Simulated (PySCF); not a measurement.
Choosing a molecule for a target property.

Species are written as SMILES; each is one conformer at its optimised geometry, gas phase (atoms past krypton carry core potentials, spin–orbit coupling is left out); the electronic structure was computed with PySCF and density fitting.

Dipoles, sizes and rotational constants follow the conformer. The torsions of the flexible species, by atom-mapped SMILES:
- `[O:1]=[C:2]1[O:3][C@@H:4]([F:5])[C@H:6]1[CH2:7][C:8]([F:9])([F:10])[F:11]`: C4–C6–C7–C8 -87°, C6–C7–C8–F9 57°
- `[F:1]/[CH:2]=[CH:3]/[O:4]/[CH:5]=[C:6](/[F:7])[O:8][CH:9]([F:10])[F:11]`: C2–C3–O4–C5 177°, C3–O4–C5–C6 174°, C5–C6–O8–C9 109°, C6–O8–C9–F10 171°
- `[N:1]#[C:2][CH2:3][BH2-:4][AsH3+:5]`: C2–C3–B4–As5 45°
- `[CH2:1]=[C:2]([F:3])[C:4]([F:5])([F:6])[F:7]`: C1–C2–C4–F5 -120°
- `[O:1]=[C:2]1[C@@H:3]([CH2:4][F:5])[O:6][C@@H:7]1[C:8]([F:9])([F:10])[F:11]`: C2–C3–C4–F5 41°, O6–C7–C8–F9 -176°
- `[F:1][C:2]1=[C:3]([O:4][CH:5]([F:6])[F:7])[O:8][CH2:9][C@H:10]1[F:11]`: C2–C3–O4–C5 -147°, C3–O4–C5–F6 -175°
- `[F:1][C@@H:2]1[CH:3]=[CH:4][O:5][C@H:6]1[O:7][C:8]([F:9])([F:10])[F:11]`: O5–C6–O7–C8 -73°, C6–O7–C8–F9 -49°
- `[F:1][C@@H:2]1[CH:3]=[CH:4][O:5][C@@H:6]1[O:7][C:8]([F:9])([F:10])[F:11]`: O5–C6–O7–C8 87°, C6–O7–C8–F9 179°

(1) Wanted: smallest rotational constant above 1 GHz (PBE0-D3(BJ)/def2-SVP) and lowest triplet excitation (Tamm–Dancoff) below 6 eV (TDA wB97X-D/def2-SVPD), at PBE0-D3(BJ)/def2-SVP geometries. Which candidate meets both?
A. `O=C1O[C@@H](F)[C@H]1CC(F)(F)F`
B. `C=C(F)C(F)(F)F`
C. `O=C1[C@@H](CF)O[C@@H]1C(F)(F)F`
D. `F/C=C/O/C=C(/F)OC(F)F`
E. `N#CC[BH2-][AsH3+]`

(2) Wanted: HOMO energy between -10.7 eV and -10.45 eV (wB97X-D/def2-SVPD) and electronic spatial extent ⟨r²⟩ about the centre of nuclear charge below 1000 bohr² (wB97X-D/def2-SVPD), at PBE0-D3(BJ)/def2-SVP geometries. Which candidate meets both?
A. `F[C@@H]1C=CO[C@@H]1OC(F)(F)F`
B. `C(C[BH2-][AsH3+])#N`
C. `FC1=C(OC(F)F)OC[C@H]1F`
D. `F[C@@H]1C=CO[C@H]1OC(F)(F)F`
E. `C(/O/C=C/F)=C(\F)OC(F)F`
F. `FC(F)(C(F)=C)F`
G. `O=C1O[C@@H](F)[C@H]1CC(F)(F)F`

(3) Wanted: dipole moment between 3 D and 4 D (wB97X-D/def2-SVPD) and static isotropic polarisability above 67 au (wB97X-D/def2-SVPD), at PBE0-D3(BJ)/def2-SVP geometries. Which candidate meets both?
A. `FC1=C(OC(F)F)OC[C@H]1F`
B. `C=C(F)C(F)(F)F`
C. `O=C1O[C@@H](F)[C@H]1CC(F)(F)F`
D. `N#CC[BH2-][AsH3+]`

(4) Wanted: HOMO–LUMO gap between 9.6 eV and 10.3 eV (wB97X-D/def2-SVPD) and lowest singlet excitation below 6.4 eV (TDDFT wB97X-D/def2-SVPD), at PBE0-D3(BJ)/def2-SVP geometries. Which candidate meets both?
A. `C=C(F)C(F)(F)F`
B. `O=C1[C@@H](CF)O[C@@H]1C(F)(F)F`
C. `F/C=C/O/C=C(/F)OC(F)F`
D. `FC1=C(OC(F)F)OC[C@H]1F`
E. `N#CC[BH2-][AsH3+]`
F. `C[N](C)[Ti]([I])([N](C)C)[N](C)C`
G. `O=C1O[C@@H](F)[C@H]1CC(F)(F)F`

Answers

(1) B. Computed values:
```
                       species  smallest rotational constant  lowest triplet excitation (Tamm–Dancoff)
         F/C=C/O/C=C(/F)OC(F)F                     0.388 GHz                                   4.03 eV
 O=C1O[C@@H](F)[C@H]1CC(F)(F)F                     0.599 GHz                                   5.48 eV
O=C1[C@@H](CF)O[C@@H]1C(F)(F)F                     0.651 GHz                                   3.85 eV
             N#CC[BH2-][AsH3+]                     1.442 GHz                                   6.41 eV
                C=C(F)C(F)(F)F                     2.014 GHz                                   4.45 eV
```

(2) F. Computed values:
```csv
species,HOMO energy,electronic spatial extent ⟨r²⟩ about the centre of nuclear charge
O=C1O[C@@H](F)[C@H]1CC(F)(F)F,-10.90 eV,1748 bohr²
FC(F)(C(F)=C)F,-10.51 eV,616 bohr²
C(C[BH2-][AsH3+])#N,-10.38 eV,795 bohr²
F[C@@H]1C=CO[C@H]1OC(F)(F)F,-9.44 eV,1690 bohr²
F[C@@H]1C=CO[C@@H]1OC(F)(F)F,-9.30 eV,1635 bohr²
FC1=C(OC(F)F)OC[C@H]1F,-8.89 eV,1850 bohr²
C(/O/C=C/F)=C(\F)OC(F)F,-8.37 eV,2513 bohr²
```

(3) A. Computed values:
```csv
species,dipole moment,static isotropic polarisability
O=C1O[C@@H](F)[C@H]1CC(F)(F)F,1.70 D,65.1 au
C=C(F)C(F)(F)F,2.22 D,40.7 au
FC1=C(OC(F)F)OC[C@H]1F,3.54 D,68.7 au
N#CC[BH2-][AsH3+],4.28 D,75.4 au
```

(4) C. Computed values:
```csv
species,HOMO–LUMO gap,lowest singlet excitation
C[N](C)[Ti]([I])([N](C)C)[N](C)C,8.97 eV,4.14 eV
F/C=C/O/C=C(/F)OC(F)F,10.19 eV,6.25 eV
O=C1[C@@H](CF)O[C@@H]1C(F)(F)F,10.39 eV,4.38 eV
FC1=C(OC(F)F)OC[C@H]1F,10.69 eV,6.52 eV
C=C(F)C(F)(F)F,11.51 eV,7.56 eV
N#CC[BH2-][AsH3+],11.78 eV,7.38 eV
O=C1O[C@@H](F)[C@H]1CC(F)(F)F,12.01 eV,5.96 eV
```

Wall times: TDDFT wB97X-D/def2-SVPD (9 runs, 9 to 29 atoms), 43 s to 3 min each on 1 to 2 threads; PBE0-D3(BJ)/def2-SVP geometry optimisation (5 runs, 9 to 15 atoms), 42 s to 3.4 min each on one thread. They ran on various Arm Neoverse and Intel Xeon processors (where recorded). Each time covers all that its run computed. Some hosts were shared with other jobs.
